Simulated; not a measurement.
Question: These are the eigenvalues of the occupied orbitals of an atom or ion with whole-number occupations (Ry). Method: non-relativistic Kohn-Sham, LDA (Slater exchange, Perdew-Wang correlation), spin-unpolarised, spherical densities, point nucleus; computed with a radial shooting solver on a logarithmic mesh with Libxc functionals.

| orbital | eigenvalue |
|---|---|
| 1s | -7174.510 |
| 2s | -1745.322 |

Which element is it, and in what charge state? The configuration may be excited.

Answer: Z = 86, radon, charge +82: Rn82+ in [He] 2s2. The 1s level, -3587.3 hartree, gives Z - s = 84.7 by -(Z - s)^2/2, which with screening narrows Z to a few neighbours, and the depths must fix Z and the occupations together.

Run time: the calculation behind this took 0.02 s (wall time) on one thread (processor not recorded).
